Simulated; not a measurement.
A set of 12 reactions (group exchange), with CCSD(T)/CBS values in kJ/mol:

```tsv
reaction	ΔE
`[CH3][AlH][B](F)[GeH3]` + CH₄ → `[CH3][AlH][B](C)F` + GeH₄	-16.9
`CC1OCCCO1` + `[SH][AlH][Br]` → `[CH3][Al]([SH])[Br]` + `C1COCOC1`	-42.7
`C=N[SiH](C)[SiH3]` + `NBCF` → `C[SiH]([SiH3])BN` + `C=NCF`	78.2
`C[SiH2]N[SiH2]Cl` + SiH₄ → `[SiH3][SiH2]N[SiH2]Cl` + CH₄	3.0
`N[SiH2]CBCl` + `CCBO` → `CCB(O)BCl` + `C[SiH2]N`	50.7
`F[Si](F)(F)[SeH]` + `[Cl][GaH][Cl]` → `[Cl][Ga]([Cl])[SeH]` + `F[SiH](F)F`	-50.8
`[SiH3][SiH2][SiH2][GeH2][SiH2][SiH3]` + GeH₄ → `[SiH3][SiH2][GeH2][SiH2][GeH3]` + `[SiH3][SiH3]`	-7.2
`NC[SiH](N)O` + `CC[O][SnH3]` → `N[SiH](O)[SnH3]` + `CCOCN`	42.6
`ClBB[SeH]` + `CCCS` → `CCB[SeH]` + `SCBCl`	-48.4
`OC[SiH2][SeH]` + `C#C` → `C#C[SiH2]CO` + H₂Se	22.7
`[Cl][InH][SeH]` + `OC(F)[SiH3]` → `OC(F)([SiH3])[SeH]` + `[Cl][InH2]`	160.9
`[SiH3]B[SiH2]Cl` + `C=NC=O` → `C=N[SiH2]Cl` + `O=CB[SiH3]`	-59.0
```

Computed with an electronic-structure code on PBE0-D4/def2-TZVP structures; ΔE is electronic, products minus reactants. CBS: MP2 limit from def2 TZ/QZ plus the TZ coupled-cluster correction, frozen cores. This one scheme is used for every species. DFT in def2-TZVPP. B3LYP here is the variant with VWN-RPA as its local correlation; programs differ in this. def2 core potentials past Kr. For Br, Ga, Ge, In, Se, Sn outer-core shells are correlated without core-valence functions, which leaves a few kJ/mol of doubt a bond. Scalar relativity is left out up to krypton. One conformer a species, not always the lowest.

Give the mean, mean absolute and largest difference (level minus CCSD(T)/CBS, kJ/mol) for: r2SCAN-D4, PBE0-D4, B3LYP-D4, ωB97X-V, ωB97M-V, PBE, r2SCAN, B3LYP, HF/def2-TZVPP, MP2/def2-TZVPP, SCS-MP2/def2-TZVPP, CCSD(T)/def2-TZVPP, HF/CBS(def2), CCSD/CBS(def2). (Best estimate.)

Computed: 
```csv
level,mean,mean absolute,largest
r2SCAN-D4,-2.4,4.7,-10.2
PBE0-D4,-2.1,6.2,-18.5
B3LYP-D4,-1.2,2.9,-7.8
ωB97X-V,-0.7,4.0,8.5
ωB97M-V,-0.8,4.0,-7.9
PBE,-4.8,7.6,-22.1
r2SCAN,-2.7,4.6,-10.8
B3LYP,-2.6,4.2,-11.9
HF/def2-TZVPP,1.9,9.5,22.8
MP2/def2-TZVPP,-0.8,3.8,7.3
SCS-MP2/def2-TZVPP,-0.6,3.8,7.7
CCSD(T)/def2-TZVPP,-1.5,2.5,-5.2
HF/CBS(def2),2.2,9.3,22.6
CCSD/CBS(def2),0.7,1.7,4.5
```

The largest T1 diagnostic in the set is 0.021, for `O=CB[SiH3]` (customary mark 0.02).

CCSD(T)/CBS is a level of theory with its own doubt, and the functionals carry their triple-zeta basis error, so these figures describe this set and don't rank the functionals.

Wall times of runs on species here (3 to 20 atoms): PBE0-D4/def2-TZVPP single point (46 runs), 0.25 to 8 s each on 2 to 4 threads, plus one NVIDIA H100 GPU for 4 of the runs; B97M-V/def2-TZVPP single point (34 runs), 0.85 to 15 s each on 2 to 4 threads, plus one NVIDIA H100 GPU for 2 of the runs; wB97M-V/def2-TZVPP single point (46 runs), 0.9 to 26 s each on 2 to 4 threads, plus one NVIDIA H100 GPU for 4 of the runs; PBE0-D4/def2-TZVP vibrational analysis (32 runs), 1.7 s to 6.3 min each on 2 to 4 threads. They ran on various AMD EPYC, Arm Neoverse and Intel Xeon processors (where recorded). Some hosts and some GPUs were shared, and the program was a development build.
